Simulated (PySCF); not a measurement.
C3H9GeNO, singlet, at a GFN2-xTB geometry, atoms displaced at random by about 0.03 Å a coordinate.

The PySCF input:
```python
from pyscf import gto, scf, dft

mol = gto.M(
    atom='''
Ge    0.441784   -0.728645    0.240798
O     1.562952    0.410990   -0.580239
C     1.844028    1.620591   -1.191955
H     1.588872    2.468235   -0.532376
H     2.826145    1.669682   -1.471680
H     1.224449    1.642855   -2.098967
N    -1.171343   -0.015454    0.334326
C    -1.649900    1.283318   -0.166653
C    -2.266760   -0.686171    0.851939
H    -2.426235    1.229975   -0.927688
H    -2.027025    1.915994    0.610647
H    -0.828822    1.846811   -0.680647
H    -2.616714   -0.138859    1.778206
H    -3.107495   -0.879463    0.195901
H    -1.855342   -1.649723    1.277924
''',
    basis='sto-3g',
    charge=0,
    spin=0,
    verbose=4,
)

mf = dft.RKS(mol)
mf.xc = 'b3lyp'
mf.kernel()
g = mf.nuc_grad_method()
grad = g.kernel()
```

Q: What HOMO energy does B3LYP/STO-3G, gradient (PySCF) give?

A: -2.52 eV

Q: Predict the Mulliken (on the basis functions themselves) charges in atom order from B3LYP/STO-3G, gradient.

A: Ge1 0.47, O2 -0.34, C3 -0.13, H4 0.07, H5 0.10, H6 0.07, N7 -0.39, C8 -0.16, C9 -0.13, H10 0.08, H11 0.08, H12 0.07, H13 0.06, H14 0.08, H15 0.07

Q: Estimate the nuclear repulsion energy that B3LYP/STO-3G, gradient returns for this input.

A: 461.8169 Eh

Q: Give the total energy at the level B3LYP/STO-3G, gradient.

A: -2299.5253 Eh
